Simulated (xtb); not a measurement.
The xtb input:
```
$ xtb mol.xyz --gfn 1 --uhf 1 --vipea --json

# file mol.xyz
4

C     -1.09862696     0.00303740    -0.02301348
Cl     0.57686873    -0.00159488     0.01208396
H     -1.60478493     0.94530203    -0.03926969
H     -1.61022182    -0.93641342    -0.02807665
```

Question: What does this run give for the vertical ionisation energy (with the method's empirical shift), vertical electron affinity (with the method's empirical shift)?

Answer: 
```yaml
vertical ionisation energy (with the method's empirical shift): 8.70 eV
vertical electron affinity (with the method's empirical shift): 0.36 eV
```
